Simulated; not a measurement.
Reaction (SMILES): [CH3][Ge]([CH3])([F])[F] [difluoro(dimethyl)germane] → [F][Ge]([CH2])([F])[CH3] + H atom (the C-H bond breaks)

Wanted: bond dissociation energy (enthalpy at 298 K), in kcal/mol. Conventions: no dispersion term unless named; spin-orbit terms left out; 6-31G* and kin with 6d, 5d where marked; non-relativistic; open shells spin-unrestricted; LANL2DZ with its own core potentials from Na on. First-principles rows: single points at B3LYP-D3(BJ) geometries, with unscaled harmonic terms from B3LYP/6-31G* (LANL2DZ past Ar) at its own minima.

```json
[
 {"level": "B3LYP/STO-3G", "program": "unnamed code", "bond dissociation energy (enthalpy at 298 K) (kcal/mol)": "126.8"},
 {"level": "B3LYP/3-21G", "program": "unnamed code", "bond dissociation energy (enthalpy at 298 K) (kcal/mol)": "103.8"},
 {"level": "B3LYP/LANL2DZ", "program": "unnamed code", "bond dissociation energy (enthalpy at 298 K) (kcal/mol)": "103.0"},
 {"level": "B3LYP/6-31G", "program": "unnamed code", "bond dissociation energy (enthalpy at 298 K) (kcal/mol)": "103.1"},
 {"level": "B3LYP/6-31G*", "program": "unnamed code", "bond dissociation energy (enthalpy at 298 K) (kcal/mol)": "102.6"},
 {"level": "B3LYP/6-31G**", "program": "unnamed code", "bond dissociation energy (enthalpy at 298 K) (kcal/mol)": "103.5"},
 {"level": "B3LYP/def2-SVP", "program": "unnamed code", "bond dissociation energy (enthalpy at 298 K) (kcal/mol)": "101.3"},
 {"level": "B3LYP/6-31G* with LANL2DZ past Ar", "program": "unnamed code", "bond dissociation energy (enthalpy at 298 K) (kcal/mol)": "102.6"},
 {"level": "B3LYP/def2-TZVPD", "program": "unnamed code", "bond dissociation energy (enthalpy at 298 K) (kcal/mol)": "101.6"}
]
```

No value to compare with is used here. The 8 habitual levels span 101.3 (B3LYP/def2-SVP) to 126.8 kcal/mol (B3LYP/STO-3G); B3LYP/def2-TZVPD gives 101.6.

The sets are all those run for this method; left out are runs that failed, that the program found above a lower state of the same kind, or whose <S^2> lies over 0.5 above the pure value.
